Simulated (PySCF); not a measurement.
PySCF was given this input:
```python
from pyscf import gto, scf, dft

mol = gto.M(
    atom='''
C     0.37039915   -1.39127135    0.16036879
C    -1.00449536   -1.07042410    0.21337201
C    -1.23056850    0.25389779    0.05189233
S     0.31347517    1.15604855   -0.17660943
C     1.18258787   -0.26149596   -0.04752700
H     0.76403015   -2.39001543    0.26657781
H    -1.77984531   -1.80235036    0.36544614
H    -2.16405704    0.78729060    0.04564330
H     2.25673051   -0.27593986   -0.12055323
''',
    basis='sto-3g',
    charge=1,
    spin=1,
    verbose=3,
)

mf = dft.UKS(mol)
mf.xc = 'camb3lyp'
mf.kernel()
```

Q: Predict the Mulliken (on the basis functions themselves) charges in atom order from CAMB3LYP/STO-3G (PySCF).

A: C1 0.01, C2 -0.06, C3 -0.07, S4 0.52, C5 -0.11, H6 0.18, H7 0.17, H8 0.18, H9 0.19

Q: What is the computed <S^2> (CAMB3LYP/STO-3G)?

A: 0.776

Q: What total energy does CAMB3LYP/STO-3G give?

A: -546.3395 Eh

Q: What is the computed number of basis functions (CAMB3LYP/STO-3G)?

A: 33

Q: Give the HOMO energy at the level CAMB3LYP/STO-3G (the higher of the two spin channels).

A: -13.77 eV

These values belong to the state on which the SCF converged, which isn't shown to be the lowest. The molecule is the thiophene cation at a fixed GFN2-xTB geometry with two unequal C–S bonds. The real cation is symmetric, so the differences in charge between its two halves come from this geometry.
